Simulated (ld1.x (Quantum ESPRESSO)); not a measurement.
## Reading a pseudo-wave (Fr)

Columns: radius, all-electron u(r) and pseudo u(r) of the 6d shell (level -0.31 eV) of francium in the configuration [Xe] 4f14 5d10 6s2 6p6 6d0 7s1 7p0; LDA (PZ), scalar-relativistic, TM scheme, ld1.x (Quantum ESPRESSO) 7.5.

| r (bohr) | all-electron | pseudo |
| --- | --- | --- |
| 0.210 | -0.0412 | -0.0005 |
| 0.420 | -0.0265 | -0.0041 |
| 0.630 | 0.0964 | -0.0134 |
| 0.840 | 0.1259 | -0.0301 |
| 1.050 | 0.0822 | -0.0546 |
| 1.260 | 0.0098 | -0.0863 |
| 1.470 | -0.0658 | -0.1233 |
| 1.680 | -0.1337 | -0.1631 |
| 1.890 | -0.1906 | -0.2029 |
| 2.100 | -0.2366 | -0.2401 |
| 2.310 | -0.2730 | -0.2730 |
| 2.520 | -0.3013 | -0.3005 |
| 2.730 | -0.3230 | -0.3225 |
| 2.940 | -0.3395 | -0.3393 |
| 3.150 | -0.3517 | -0.3517 |
| 3.360 | -0.3606 | -0.3607 |
| 3.570 | -0.3669 | -0.3669 |
| 3.780 | -0.3711 | -0.3711 |
| 3.990 | -0.3736 | -0.3736 |
| 4.200 | -0.3749 | -0.3749 |
| 4.410 | -0.3750 | -0.3750 |
| 4.620 | -0.3743 | -0.3743 |
| 4.830 | -0.3728 | -0.3728 |
| 5.040 | -0.3705 | -0.3705 |
| 5.250 | -0.3677 | -0.3677 |
| 5.460 | -0.3643 | -0.3643 |

(1) How many radial nodes do the two functions have?

(2) Is the pseudo-wave norm-conserving?

Results:

(1) The all-electron 6d function has n − l − 1 = 3 (the table is too coarse to show those close to the nucleus); the pseudo-wave has 0, since the states of the same l below it are removed with the core.

(2) Yes: the TM scheme keeps the norm inside the radius equal to the all-electron one, which fixes the energy derivative of the logarithmic derivative at the level.

The calculation behind this took 3.8 s (wall time) on one thread (processor not recorded).
